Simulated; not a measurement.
The numbers below are computed, except where a source is named.
Correlation energies from several functionals, in hartree. Species: C2+ [He] 2s2; Zr4+ [Kr]; As10+ [Ar] 3d5. Code: a radial shooting solver on a logarithmic mesh with Libxc functionals. Model: non-relativistic Kohn-Sham, r2SCAN, spin-polarised, spherical densities, point nucleus; meta-GGA in the generalised Kohn-Sham scheme. Every spin shell is full or empty, so the densities are truly spherical. Functionals are evaluated on that one density, not self-consistently.

\begin{tabular}{lrrr}
functional & C2+ & Zr4+ & As10+ \\ \hline
PW92 & -0.27396 & -3.4744 & -2.2613 \\
Chachiyo & -0.26811 & -3.4279 & -2.2217 \\
PBE & -0.096318 & -1.8565 & -1.1089 \\
LYP & -0.11431 & -1.8254 & -1.1242 \\
PW91 & -0.10905 & -2.0196 & -1.2272 \\
OP (B88) & -0.12170 & -1.7765 & -1.1062 \\
revTPSS & -0.10299 & -1.8838 & -1.1281 \\
SCAN & -0.095894 & -1.8420 & -1.0928 \\
\end{tabular}

Timing: 3 timed runs behind this took 0.1 to 0.19 s of wall time each, on one thread (processor not recorded).
